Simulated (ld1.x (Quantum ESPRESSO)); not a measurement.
Debugging a pseudopotential input (U, ld1.x (Quantum ESPRESSO) 7.5)

Command:

```bash
ld1.x < U.in > U.out
```

Input:

```
&input
   title='U', zed=92., rel=1, dft='PBESOL', iswitch=3,
   config='[Rn] 5f3 6d1 7s2 7p0',
   nld=4, rlderiv=3.60, eminld=-6.0, emaxld=5.0, deld=0.02
 /
 &inputp
   pseudotype=5, tm=.true., lloc=1,
   nlcc=.true., new_core_ps=.true., rcore=1.40,
   file_pseudopw='U.pp', file_wfcaegen='ae.wfc', file_wfcncgen='nc.wfc'
 /
4
6S  1  0   2.00   0.00  1.40  1.40  0.0
6D  3  2   1.00   0.00  3.30  3.30  0.0
5F  4  3   3.00   0.00  1.90  1.90  0.0
6P  2  1   6.00   0.00  2.15  2.15  0.0
 &test
   configts(1)='5f3 6s2 6p6 6d1 7s2 7p0'
 /
```

This is an input that runs to its end, with one change: pseudotype changed from 1 to 5. The unchanged file is no sound one. ld1.x takes every shell without a wave as core, so the model core holds the 7s electrons as well and exchange and correlation see them twice. This cancels in the reference configuration, but the file is broken for other ones, and its errors say nothing about a proper core correction.

Q: How does the run end?

A: The program refuses the input: "ld1_readin: specify correct pseudotype".

```
Program LD1 v.7.5

 %%%%%%%%%%%%%%%%%%%%%%%%%%%%%%%%%%%%%%%%%%%%%%%%%%%%%%%%%%%%%%%%%%%%%%%%%%%%%%
     Error in routine ld1_readin (1):
     specify correct pseudotype
 %%%%%%%%%%%%%%%%%%%%%%%%%%%%%%%%%%%%%%%%%%%%%%%%%%%%%%%%%%%%%%%%%%%%%%%%%%%%%%

     stopping ...
```
